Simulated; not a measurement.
Species: Ce V. Configuration: [Xe]. Calculated with a radial shooting solver on a logarithmic mesh with Libxc functionals: Dirac Kohn-Sham, HCTH/407, spin-unpolarised, spherical densities, finite nucleus; Fermi nuclear charge, rms radius 4.8771 fm.

Normalised radial functions P(r) = r R(r) (large component), r in bohr:

| r | 5p1/2 | 5p3/2 |
|---|---|---|
| 0.001983 | 0.0049 | 0.0019 |
| 0.002603 | 0.0071 | 0.0031 |
| 0.003444 | 0.0104 | 0.0052 |
| 0.004521 | 0.0153 | 0.0086 |
| 0.005981 | 0.0229 | 0.0143 |
| 0.007914 | 0.0343 | 0.0233 |
| 0.01039 | 0.0505 | 0.0369 |
| 0.01374 | 0.0742 | 0.0577 |
| 0.01804 | 0.1052 | 0.0862 |
| 0.02387 | 0.1450 | 0.1247 |
| 0.03133 | 0.1868 | 0.1680 |
| 0.04146 | 0.2216 | 0.2087 |
| 0.05485 | 0.2263 | 0.2254 |
| 0.072 | 0.1752 | 0.1911 |
| 0.09526 | 0.0458 | 0.0792 |
| 0.125 | -0.1373 | -0.0962 |
| 0.1654 | -0.3024 | -0.2744 |
| 0.2172 | -0.3133 | -0.3204 |
| 0.2873 | -0.0853 | -0.1334 |
| 0.3802 | 0.2869 | 0.2278 |
| 0.499 | 0.5009 | 0.4812 |
| 0.6603 | 0.3016 | 0.3518 |
| 0.8667 | -0.2414 | -0.1498 |
| 1.147 | -0.7764 | -0.7051 |
| 1.505 | -0.9350 | -0.9227 |
| 1.991 | -0.6956 | -0.7302 |
| 2.635 | -0.3287 | -0.3668 |
| 3.459 | -0.1008 | -0.1203 |
| 4.576 | -0.0156 | -0.0202 |

5p1/2: eigenvalue -62.812 eV, 3 radial nodes at r = 0.103, 0.307, 0.776 bohr, <r> = 1.59 bohr, 90 % of the charge inside 2.28 bohr. 5p3/2: eigenvalue -59.537 eV, 3 radial nodes at r = 0.109, 0.321, 0.808 bohr, <r> = 1.65 bohr, 90 % of the charge inside 2.37 bohr.

Cost: the run behind this needed 0.16 s of wall time on one thread (processor not recorded).
